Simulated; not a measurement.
# Molecular dynamics of C2H11NSi

The input (input.yaml):

```yaml
crystal:
  periodic: [false, false, false]
  atoms:
    - { symbol: Si, position_ang: [-0.6172, -0.057, 0.1251] }
    - { symbol: H, position_ang: [-0.5758, -0.81, 1.8453] }
    - { symbol: C, position_ang: [0.0004, -1.6834, -0.6266] }
    - { symbol: C, position_ang: [-0.2795, 1.2967, -1.2013] }
    - { symbol: H, position_ang: [-2.064, 0.092, 0.3212] }
    - { symbol: H, position_ang: [0.232, -0.307, 2.0915] }
    - { symbol: "N", position_ang: [0.922, 0.6302, 1.414] }
    - { symbol: H, position_ang: [-0.0423, -1.6488, -1.7095] }
    - { symbol: H, position_ang: [-0.6057, -2.5204, -0.3003] }
    - { symbol: H, position_ang: [1.0253, -1.8923, -0.3411] }
    - { symbol: H, position_ang: [-0.4875, 2.2914, -0.815] }
    - { symbol: H, position_ang: [0.7515, 1.294, -1.5458] }
    - { symbol: H, position_ang: [-0.9108, 1.1587, -2.0765] }
    - { symbol: H, position_ang: [0.7694, 1.5803, 1.7255] }
    - { symbol: H, position_ang: [1.8824, 0.5759, 1.0935] }
magnetization:
  spin_polarized: true
basis:
  gaussian: { orbitals: "6-31G" }
hamiltonian:
  xc: pbe0
md:
  timestep: 0.5
  n_steps: 150
  ensemble: nve
  temperature: 300.0
  initial_velocities: maxwell_boltzmann
  seed: 132785
```

Command:

```bash
$ dft run input.yaml --threads 1 --pin off --max-ram 2048MiB --backend cpu --events-out ev --progress --plain --runs-dir out
```

It starts from a rough guess of a transition structure, not a stationary point.

Output, in part (one step line in 2, the closing report, with atoms numbered from 0):

```
md step     0: t =     0.00 fs  T =   300.0 K  F+E_penalty+E_count = -11608.80140543 eV  E_kin = 0.504114 eV  conserved = -11608.29729144 eV  (27 SCF iters)
md step     2: t =     1.00 fs  T =   282.3 K  F+E_penalty+E_count = -11608.77090022 eV  E_kin = 0.474436 eV  conserved = -11608.29646407 eV  (27 SCF iters)
md step     4: t =     2.00 fs  T =   263.5 K  F+E_penalty+E_count = -11608.73845447 eV  E_kin = 0.442706 eV  conserved = -11608.29574868 eV  (27 SCF iters)
md step     6: t =     3.00 fs  T =   265.1 K  F+E_penalty+E_count = -11608.74205016 eV  E_kin = 0.445542 eV  conserved = -11608.29650767 eV  (27 SCF iters)
md step     8: t =     4.00 fs  T =   265.4 K  F+E_penalty+E_count = -11608.74306517 eV  E_kin = 0.445944 eV  conserved = -11608.29712112 eV  (27 SCF iters)
md step    10: t =     5.00 fs  T =   243.4 K  F+E_penalty+E_count = -11608.70567685 eV  E_kin = 0.409030 eV  conserved = -11608.29664675 eV  (27 SCF iters)
md step    12: t =     6.00 fs  T =   213.2 K  F+E_penalty+E_count = -11608.65404857 eV  E_kin = 0.358205 eV  conserved = -11608.29584362 eV  (26 SCF iters)
md step    14: t =     7.00 fs  T =   202.8 K  F+E_penalty+E_count = -11608.63609096 eV  E_kin = 0.340713 eV  conserved = -11608.29537814 eV  (26 SCF iters)
md step    16: t =     8.00 fs  T =   229.4 K  F+E_penalty+E_count = -11608.68097098 eV  E_kin = 0.385452 eV  conserved = -11608.29551884 eV  (26 SCF iters)
md step    18: t =     9.00 fs  T =   288.6 K  F+E_penalty+E_count = -11608.78109656 eV  E_kin = 0.484976 eV  conserved = -11608.29612064 eV  (27 SCF iters)
md step    20: t =    10.00 fs  T =   362.9 K  F+E_penalty+E_count = -11608.90596805 eV  E_kin = 0.609787 eV  conserved = -11608.29618121 eV  (27 SCF iters)
md step    22: t =    11.00 fs  T =   453.4 K  F+E_penalty+E_count = -11609.05749170 eV  E_kin = 0.761838 eV  conserved = -11608.29565341 eV  (26 SCF iters)
md step    24: t =    12.00 fs  T =   573.8 K  F+E_penalty+E_count = -11609.26152059 eV  E_kin = 0.964282 eV  conserved = -11608.29723905 eV  (26 SCF iters)
md step    26: t =    13.00 fs  T =   677.0 K  F+E_penalty+E_count = -11609.43773989 eV  E_kin = 1.137555 eV  conserved = -11608.30018514 eV  (26 SCF iters)
md step    28: t =    14.00 fs  T =   708.1 K  F+E_penalty+E_count = -11609.48596154 eV  E_kin = 1.189906 eV  conserved = -11608.29605558 eV  (25 SCF iters)
md step    30: t =    15.00 fs  T =   795.2 K  F+E_penalty+E_count = -11609.63158456 eV  E_kin = 1.336166 eV  conserved = -11608.29541827 eV  (25 SCF iters)
md step    32: t =    16.00 fs  T =   952.2 K  F+E_penalty+E_count = -11609.90035652 eV  E_kin = 1.600136 eV  conserved = -11608.30022102 eV  (25 SCF iters)
md step    34: t =    17.00 fs  T =  1038.7 K  F+E_penalty+E_count = -11610.04353467 eV  E_kin = 1.745349 eV  conserved = -11608.29818566 eV  (25 SCF iters)
md step    36: t =    18.00 fs  T =  1087.2 K  F+E_penalty+E_count = -11610.12317533 eV  E_kin = 1.826838 eV  conserved = -11608.29633712 eV  (25 SCF iters)
md step    38: t =    19.00 fs  T =  1161.2 K  F+E_penalty+E_count = -11610.24734171 eV  E_kin = 1.951264 eV  conserved = -11608.29607741 eV  (25 SCF iters)
md step    40: t =    20.00 fs  T =  1272.3 K  F+E_penalty+E_count = -11610.43538082 eV  E_kin = 2.137900 eV  conserved = -11608.29748035 eV  (25 SCF iters)
md step    42: t =    21.00 fs  T =  1364.3 K  F+E_penalty+E_count = -11610.59440555 eV  E_kin = 2.292588 eV  conserved = -11608.30181773 eV  (27 SCF iters)
md step    44: t =    22.00 fs  T =  1332.9 K  F+E_penalty+E_count = -11610.53819050 eV  E_kin = 2.239800 eV  conserved = -11608.29839011 eV  (25 SCF iters)
md step    46: t =    23.00 fs  T =  1314.9 K  F+E_penalty+E_count = -11610.50414720 eV  E_kin = 2.209491 eV  conserved = -11608.29465602 eV  (24 SCF iters)
md step    48: t =    24.00 fs  T =  1389.2 K  F+E_penalty+E_count = -11610.63689566 eV  E_kin = 2.334341 eV  conserved = -11608.30255495 eV  (25 SCF iters)
md step    50: t =    25.00 fs  T =  1344.6 K  F+E_penalty+E_count = -11610.55819108 eV  E_kin = 2.259493 eV  conserved = -11608.29869790 eV  (26 SCF iters)
md step    52: t =    26.00 fs  T =  1250.2 K  F+E_penalty+E_count = -11610.39611285 eV  E_kin = 2.100756 eV  conserved = -11608.29535720 eV  (24 SCF iters)
md step    54: t =    27.00 fs  T =  1219.4 K  F+E_penalty+E_count = -11610.34471042 eV  E_kin = 2.049048 eV  conserved = -11608.29566263 eV  (24 SCF iters)
md step    56: t =    28.00 fs  T =  1242.6 K  F+E_penalty+E_count = -11610.38715708 eV  E_kin = 2.087969 eV  conserved = -11608.29918835 eV  (25 SCF iters)
md step    58: t =    29.00 fs  T =  1203.7 K  F+E_penalty+E_count = -11610.32472209 eV  E_kin = 2.022755 eV  conserved = -11608.30196749 eV  (24 SCF iters)
md step    60: t =    30.00 fs  T =  1076.5 K  F+E_penalty+E_count = -11610.10117940 eV  E_kin = 1.808887 eV  conserved = -11608.29229256 eV  (25 SCF iters)
md step    62: t =    31.00 fs  T =  1120.7 K  F+E_penalty+E_count = -11610.18094184 eV  E_kin = 1.883218 eV  conserved = -11608.29772363 eV  (24 SCF iters)
md step    64: t =    32.00 fs  T =  1211.7 K  F+E_penalty+E_count = -11610.33847123 eV  E_kin = 2.036172 eV  conserved = -11608.30229932 eV  (23 SCF iters)
md step    66: t =    33.00 fs  T =  1176.1 K  F+E_penalty+E_count = -11610.27279174 eV  E_kin = 1.976304 eV  conserved = -11608.29648781 eV  (25 SCF iters)
md step    68: t =    34.00 fs  T =  1167.0 K  F+E_penalty+E_count = -11610.25484845 eV  E_kin = 1.960957 eV  conserved = -11608.29389168 eV  (25 SCF iters)
md step    70: t =    35.00 fs  T =  1277.5 K  F+E_penalty+E_count = -11610.44285088 eV  E_kin = 2.146690 eV  conserved = -11608.29616135 eV  (25 SCF iters)
md step    72: t =    36.00 fs  T =  1425.0 K  F+E_penalty+E_count = -11610.69677686 eV  E_kin = 2.394564 eV  conserved = -11608.30221296 eV  (26 SCF iters)
md step    74: t =    37.00 fs  T =  1424.2 K  F+E_penalty+E_count = -11610.69526001 eV  E_kin = 2.393159 eV  conserved = -11608.30210137 eV  (23 SCF iters)
md step    76: t =    38.00 fs  T =  1338.9 K  F+E_penalty+E_count = -11610.54202811 eV  E_kin = 2.249897 eV  conserved = -11608.29213130 eV  (25 SCF iters)
md step    78: t =    39.00 fs  T =  1408.0 K  F+E_penalty+E_count = -11610.66678606 eV  E_kin = 2.365904 eV  conserved = -11608.30088193 eV  (24 SCF iters)
md step    80: t =    40.00 fs  T =  1430.2 K  F+E_penalty+E_count = -11610.70335482 eV  E_kin = 2.403205 eV  conserved = -11608.30014978 eV  (25 SCF iters)
md step    82: t =    41.00 fs  T =  1364.3 K  F+E_penalty+E_count = -11610.58926094 eV  E_kin = 2.292626 eV  conserved = -11608.29663507 eV  (25 SCF iters)
md step    84: t =    42.00 fs  T =  1318.8 K  F+E_penalty+E_count = -11610.51150648 eV  E_kin = 2.216088 eV  conserved = -11608.29541867 eV  (25 SCF iters)
md step    86: t =    43.00 fs  T =  1336.1 K  F+E_penalty+E_count = -11610.54243529 eV  E_kin = 2.245136 eV  conserved = -11608.29729960 eV  (25 SCF iters)
md step    88: t =    44.00 fs  T =  1347.3 K  F+E_penalty+E_count = -11610.56569408 eV  E_kin = 2.264057 eV  conserved = -11608.30163698 eV  (26 SCF iters)
md step    90: t =    45.00 fs  T =  1259.2 K  F+E_penalty+E_count = -11610.41170790 eV  E_kin = 2.115979 eV  conserved = -11608.29572939 eV  (26 SCF iters)
md step    92: t =    46.00 fs  T =  1252.8 K  F+E_penalty+E_count = -11610.40157248 eV  E_kin = 2.105259 eV  conserved = -11608.29631382 eV  (26 SCF iters)
md step    94: t =    47.00 fs  T =  1309.0 K  F+E_penalty+E_count = -11610.50210776 eV  E_kin = 2.199536 eV  conserved = -11608.30257173 eV  (25 SCF iters)
md step    96: t =    48.00 fs  T =  1238.2 K  F+E_penalty+E_count = -11610.37759785 eV  E_kin = 2.080590 eV  conserved = -11608.29700748 eV  (25 SCF iters)
md step    98: t =    49.00 fs  T =  1168.8 K  F+E_penalty+E_count = -11610.25881805 eV  E_kin = 1.964074 eV  conserved = -11608.29474449 eV  (25 SCF iters)
md step   100: t =    50.00 fs  T =  1187.0 K  F+E_penalty+E_count = -11610.29054443 eV  E_kin = 1.994639 eV  conserved = -11608.29590580 eV  (26 SCF iters)
md step   102: t =    51.00 fs  T =  1248.6 K  F+E_penalty+E_count = -11610.39818658 eV  E_kin = 2.098194 eV  conserved = -11608.29999304 eV  (25 SCF iters)
md step   104: t =    52.00 fs  T =  1220.3 K  F+E_penalty+E_count = -11610.35236947 eV  E_kin = 2.050496 eV  conserved = -11608.30187339 eV  (25 SCF iters)
md step   106: t =    53.00 fs  T =  1110.0 K  F+E_penalty+E_count = -11610.15722306 eV  E_kin = 1.865257 eV  conserved = -11608.29196565 eV  (26 SCF iters)
md step   108: t =    54.00 fs  T =  1157.0 K  F+E_penalty+E_count = -11610.24436924 eV  E_kin = 1.944273 eV  conserved = -11608.30009647 eV  (26 SCF iters)
md step   110: t =    55.00 fs  T =  1180.8 K  F+E_penalty+E_count = -11610.28493347 eV  E_kin = 1.984239 eV  conserved = -11608.30069495 eV  (25 SCF iters)
md step   112: t =    56.00 fs  T =  1105.8 K  F+E_penalty+E_count = -11610.15396164 eV  E_kin = 1.858086 eV  conserved = -11608.29587579 eV  (25 SCF iters)
md step   114: t =    57.00 fs  T =  1074.3 K  F+E_penalty+E_count = -11610.09955260 eV  E_kin = 1.805161 eV  conserved = -11608.29439136 eV  (27 SCF iters)
md step   116: t =    58.00 fs  T =  1139.2 K  F+E_penalty+E_count = -11610.21131922 eV  E_kin = 1.914261 eV  conserved = -11608.29705844 eV  (25 SCF iters)
md step   118: t =    59.00 fs  T =  1205.4 K  F+E_penalty+E_count = -11610.32764583 eV  E_kin = 2.025488 eV  conserved = -11608.30215786 eV  (25 SCF iters)
md step   120: t =    60.00 fs  T =  1139.6 K  F+E_penalty+E_count = -11610.21259573 eV  E_kin = 1.914976 eV  conserved = -11608.29761977 eV  (24 SCF iters)
md step   122: t =    61.00 fs  T =  1115.5 K  F+E_penalty+E_count = -11610.16719141 eV  E_kin = 1.874538 eV  conserved = -11608.29265307 eV  (26 SCF iters)
md step   124: t =    62.00 fs  T =  1244.7 K  F+E_penalty+E_count = -11610.39381182 eV  E_kin = 2.091627 eV  conserved = -11608.30218532 eV  (24 SCF iters)
md step   126: t =    63.00 fs  T =  1271.8 K  F+E_penalty+E_count = -11610.43632136 eV  E_kin = 2.137172 eV  conserved = -11608.29914931 eV  (25 SCF iters)
md step   128: t =    64.00 fs  T =  1231.9 K  F+E_penalty+E_count = -11610.36593619 eV  E_kin = 2.070120 eV  conserved = -11608.29581588 eV  (25 SCF iters)
md step   130: t =    65.00 fs  T =  1240.2 K  F+E_penalty+E_count = -11610.37916751 eV  E_kin = 2.084026 eV  conserved = -11608.29514148 eV  (27 SCF iters)
md step   132: t =    66.00 fs  T =  1317.4 K  F+E_penalty+E_count = -11610.51212438 eV  E_kin = 2.213718 eV  conserved = -11608.29840640 eV  (25 SCF iters)
md step   134: t =    67.00 fs  T =  1349.8 K  F+E_penalty+E_count = -11610.57124252 eV  E_kin = 2.268225 eV  conserved = -11608.30301756 eV  (24 SCF iters)
md step   136: t =    68.00 fs  T =  1254.2 K  F+E_penalty+E_count = -11610.40196883 eV  E_kin = 2.107588 eV  conserved = -11608.29438088 eV  (24 SCF iters)
md step   138: t =    69.00 fs  T =  1252.3 K  F+E_penalty+E_count = -11610.40330396 eV  E_kin = 2.104383 eV  conserved = -11608.29892072 eV  (24 SCF iters)
md step   140: t =    70.00 fs  T =  1253.3 K  F+E_penalty+E_count = -11610.40734453 eV  E_kin = 2.105993 eV  conserved = -11608.30135147 eV  (24 SCF iters)
md step   142: t =    71.00 fs  T =  1149.9 K  F+E_penalty+E_count = -11610.22811330 eV  E_kin = 1.932235 eV  conserved = -11608.29587826 eV  (25 SCF iters)
md step   144: t =    72.00 fs  T =  1092.0 K  F+E_penalty+E_count = -11610.12932385 eV  E_kin = 1.834955 eV  conserved = -11608.29436887 eV  (25 SCF iters)
md step   146: t =    73.00 fs  T =  1137.1 K  F+E_penalty+E_count = -11610.20773580 eV  E_kin = 1.910775 eV  conserved = -11608.29696105 eV  (25 SCF iters)
md step   148: t =    74.00 fs  T =  1193.7 K  F+E_penalty+E_count = -11610.30766319 eV  E_kin = 2.005866 eV  conserved = -11608.30179766 eV  (25 SCF iters)
md step   150: t =    75.00 fs  T =  1122.9 K  F+E_penalty+E_count = -11610.18636150 eV  E_kin = 1.886822 eV  conserved = -11608.29953958 eV  (27 SCF iters)
Total energy: -11610.18639087 eV, -426.6664801973 hartree
Atom 0 at    -0.236584     0.190744    -0.014921 Å, force    -3.319555    -0.522230    -5.437624 eV/Å
Atom 1 at    -1.489388    -4.373889     7.633468 Å, force    -1.195055     0.645040     2.361091 eV/Å
Atom 2 at    -0.080694    -1.681296    -0.561141 Å, force     0.523124     0.808679     1.228068 eV/Å
Atom 3 at    -0.466484     1.415792    -1.639601 Å, force    -1.077972    -1.206907     1.826894 eV/Å
Atom 4 at    -1.620943     0.275961     0.606850 Å, force    -0.197447    -0.266212    -0.246370 eV/Å
Atom 5 at    -1.189771    -4.535498     7.041553 Å, force     1.195066    -0.645103    -2.361110 eV/Å
Atom 6 at     0.705883     0.637444     1.237217 Å, force     1.150942    -0.799379     3.441404 eV/Å
Atom 7 at    -0.925520    -1.969589    -1.147103 Å, force    -0.899945    -0.192499    -0.411145 eV/Å
Atom 8 at    -0.112275    -2.203379     0.410667 Å, force    -0.036147    -0.272381    -0.319391 eV/Å
Atom 9 at     0.808431    -2.004129    -1.093127 Å, force     0.409327     0.242310    -0.052499 eV/Å
Atom 10 at    -0.882595     2.355605    -1.260916 Å, force     0.239877     0.120698    -0.059282 eV/Å
Atom 11 at     0.330154     1.583351    -2.333299 Å, force     0.805998     0.031510    -0.239588 eV/Å
Atom 12 at    -1.298963     0.912442    -2.168188 Å, force     0.297230     0.092960     0.029015 eV/Å
Atom 13 at     0.508521     0.072699     2.060209 Å, force     0.386542     0.577794     0.163479 eV/Å
Atom 14 at     1.439533     1.252762     1.339174 Å, force     1.718016     1.385722     0.077056 eV/Å
Dipole moment:     0.247194    -0.001956     0.120377 e Å
```

All steps were run. The conserved energy stayed within 0.47 meV per atom of its start (net change -0.15 meV per atom), so the integration is sound. The kinetic energy rose, since the run started high on the potential surface and went downhill. It ends in pieces (C2H9NSi + H2), so much of that is their flight and rotation, not heat. A run of 0.075 ps of so small a system gives no equilibrium averages. The orbitals were unrestricted but ended closed-shell. Limits of this set-up: no polarisation functions.

The planned step would form Si1–N7, H2–H6 and break Si1–H2, H6–N7. These pairs go: Si1–N7 2.12 → 1.63 Å, H2–H6 0.98 → 0.68 Å, Si1–H2 1.88 → 8.99 Å, H6–N7 1.35 → 8.00 Å. In the last frame they stand as after the step (other bonds may differ from the relaxed reactants and products). It ends as C2H9NSi + H2. Pairs count as bonded within 1.25 times the sum of covalent radii (0.12 Å more for H–H).

Last frame:

```xyz
15
Properties=species:S:1:pos:R:3
Si -0.237 0.191 -0.015
H -1.489 -4.374 7.633
C -0.081 -1.681 -0.561
C -0.467 1.416 -1.640
H -1.621 0.276 0.607
H -1.190 -4.535 7.042
N 0.706 0.637 1.237
H -0.925 -1.970 -1.147
H -0.112 -2.203 0.411
H 0.808 -2.004 -1.093
H -0.883 2.356 -1.261
H 0.330 1.583 -2.333
H -1.299 0.912 -2.168
H 0.508 0.073 2.060
H 1.440 1.253 1.339
```

The run took 12 min on 1 thread of Arm Neoverse V2 (shared host), peak memory 0.19 GiB.
